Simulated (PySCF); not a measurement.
Cost against size for one kind of job: GIAO PBE0/pcSseg-1 NMR shielding, non-relativistic, gas phase (PySCF 2.14.0, density-fitted response routines); work: shieldings, ring-centre shieldings, charges and field gradients. Hardware: one thread, Arm Neoverse N1 (aarch64), no GPU, shared host. Other jobs ran on the host; a repeat could differ by tens of per cent or more. Peak memory is the resident size of the whole Python process, interpreter and libraries included.

```
                      species (SMILES)  atoms  electrons  basis functions  SCF cycles  wall time  peak memory
                           BrB1CC=CCO1     13         78              173          12       46 s     0.76 GiB
                Fc1cnn([SiH3])c1[SiH3]     15         76              185          14       53 s     0.83 GiB
              N#C[SiH2]/C=C1C=CC\1=C/F     16         78              207          16       71 s     0.92 GiB
                  N#C[SiH2]c1ccc(F)cc1     16         78              207          14       70 s     0.93 GiB
          O=C(O)C1=C[C@H]1[GeH2][CH2]F     16         94              212          13       79 s      1.0 GiB
      C=C(Cl)[C@@H]1C[C@@H](F)C[SiH2]1     19         86              217          14       85 s      1.0 GiB
             C=C[C@]1(F)C[Si@H](CCl)C1     19         86              217          14          ?            ?
[CH3][Ga@H-]1[Cl+][B@@H-](C2CC2)[Cl+]1     18        104              224          11       93 s     0.95 GiB
```

Q: Estimate the withheld figures.

A: `C=C[C@]1(F)C[Si@H](CCl)C1`: 83 s, 0.95 GiB.
